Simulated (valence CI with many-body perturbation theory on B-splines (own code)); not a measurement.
Values are calculated unless marked as measured or tabulated.
## From CI to CI+MBPT in Ds79+

Level of theory: valence CI with perturbative core correlation (CI+MBPT): three valence electrons over a frozen Dirac-Fock core [Ar] 3d10, a basis of 11 s, 11 p, 9 d, 7 f, 5 g, 2 h, 1 i functions for each j, with the one-electron correlation potential Σ1, the two-electron term Σ2, the three-electron term Σ3, Breit, model QED; selected CI, second order for the rest (own B-spline code, finite nucleus).

No measured spectrum was set against this ion. As an estimate, large intervals hold to a few tenths of a per cent, small ones and those within an open d or f shell to about a per cent.

Each rung adds one term. CI alone is the Dirac-Coulomb CI over the frozen core; QED comes last and gives the full result, which names the levels. Energies are above (4s^2 4p1/2) J=1/2 on the same rung, in Ry.

Levels are named by their leading jj configuration (3d3/2^4 stands for four electrons in 3d with j = 3/2), which in mixed levels can hold well under half, so a name can repeat and another be missing. Letters in brackets count levels of one name in rising energy.

| Level | CI alone | + Σ1 | + Σ2 | + Σ3 | + Breit | Full |
| --- | --- | --- | --- | --- | --- | --- |
| (4s 4p1/2^2) J=1/2 | 15.08 | 15.06 | 15.05 | 15.05 | 15.49 | 15.07 |
| (4s^2 4p3/2) J=3/2 | 64.27 | 64.33 | 64.36 | 64.36 | 63.67 | 63.67 |
| (4s 4p1/2 4p3/2) J=3/2 [a] | 77.39 | 77.43 | 77.50 | 77.50 | 77.25 | 76.83 |
| (4s 4p1/2 4p3/2) J=5/2 | 78.61 | 78.65 | 78.70 | 78.70 | 78.41 | 78.00 |
| (4s 4p1/2 4p3/2) J=3/2 [b] | 80.05 | 80.10 | 80.09 | 80.09 | 79.81 | 79.40 |
| (4s 4p1/2 4p3/2) J=1/2 | 80.30 | 80.34 | 80.31 | 80.31 | 80.05 | 79.64 |
| (4s^2 4d3/2) J=3/2 | 86.63 | 86.66 | 86.61 | 86.61 | 85.91 | 85.75 |
| (4p1/2^2 4p3/2) J=3/2 | 95.08 | 95.10 | 95.08 | 95.08 | 95.23 | 94.41 |
| (4s^2 4d5/2) J=5/2 | 98.13 | 98.18 | 98.14 | 98.15 | 97.26 | 97.14 |
| (4s 4p1/2 4d3/2) J=3/2 [a] | 98.55 | 98.55 | 98.61 | 98.61 | 98.34 | 97.78 |
| (4s 4p1/2 4d3/2) J=5/2 | 99.74 | 99.75 | 99.78 | 99.78 | 99.48 | 98.92 |
| (4s 4p1/2 4d3/2) J=1/2 | 101.47 | 101.48 | 101.43 | 101.43 | 101.15 | 100.60 |
| (4s 4p1/2 4d3/2) J=3/2 [b] | 101.85 | 101.86 | 101.80 | 101.80 | 101.53 | 100.96 |
| (4s 4p1/2 4d5/2) J=5/2 [a] | 111.38 | 111.40 | 111.41 | 111.42 | 110.96 | 110.43 |
| (4s 4p1/2 4d5/2) J=7/2 | 112.38 | 112.41 | 112.40 | 112.40 | 111.91 | 111.38 |
| (4s 4p1/2 4d5/2) J=5/2 [b] | 113.10 | 113.13 | 113.11 | 113.11 | 112.64 | 112.11 |
| (4s 4p1/2 4d5/2) J=3/2 | 113.28 | 113.31 | 113.26 | 113.27 | 112.83 | 112.29 |
| (4p1/2^2 4d3/2) J=3/2 | 115.80 | 115.79 | 115.77 | 115.78 | 115.94 | 114.97 |
| (4s^2 4f5/2) J=5/2 | 120.25 | 120.29 | 120.26 | 120.25 | 119.29 | 119.14 |
| (4s^2 4f7/2) J=7/2 | 124.13 | 124.19 | 124.15 | 124.15 | 123.07 | 122.93 |
| (4p1/2^2 4d5/2) J=5/2 | 128.49 | 128.50 | 128.44 | 128.44 | 128.41 | 127.47 |
| (4s 4p1/2 4f5/2) J=5/2 [a] | 133.32 | 133.34 | 133.35 | 133.34 | 132.81 | 132.24 |
| (4s 4p1/2 4f5/2) J=7/2 | 134.38 | 134.40 | 134.38 | 134.37 | 133.81 | 133.24 |
| (4s 4p1/2 4f5/2) J=5/2 [b] | 134.94 | 134.96 | 134.93 | 134.93 | 134.39 | 133.83 |
| (4s 4p1/2 4f5/2) J=3/2 | 134.98 | 135.00 | 134.97 | 134.96 | 134.44 | 133.88 |
| (4s 4p1/2 4f7/2) J=7/2 [a] | 137.43 | 137.47 | 137.48 | 137.48 | 136.83 | 136.28 |
| (4s 4p1/2 4f7/2) J=9/2 | 138.51 | 138.55 | 138.53 | 138.53 | 137.83 | 137.28 |
| (4s 4p1/2 4f7/2) J=7/2 [b] | 138.80 | 138.84 | 138.82 | 138.81 | 138.15 | 137.60 |
| (4s 4p1/2 4f7/2) J=5/2 | 138.99 | 139.03 | 138.99 | 138.99 | 138.36 | 137.80 |
| (4s 4p3/2^2) J=5/2 | 142.32 | 142.43 | 142.50 | 142.51 | 141.55 | 141.13 |
| (4s 4p3/2^2) J=1/2 | 144.46 | 144.56 | 144.60 | 144.60 | 143.66 | 143.25 |

Problem. How does the ionisation energy move along the ladder, and which term matters most?

Solution. CI alone 7365.8, + Σ1 7368.5, + Σ2 7369.0, + Σ3 7368.9, + Breit 7352.6, + QED 7351.0 eV. The largest step is Breit, -16.3 eV. NIST lists 7350 ± 140 eV (theoretical).

Run time: the run behind this took 2 min (wall time) on one thread of Arm Neoverse V1. The host was shared, so the time is rough.
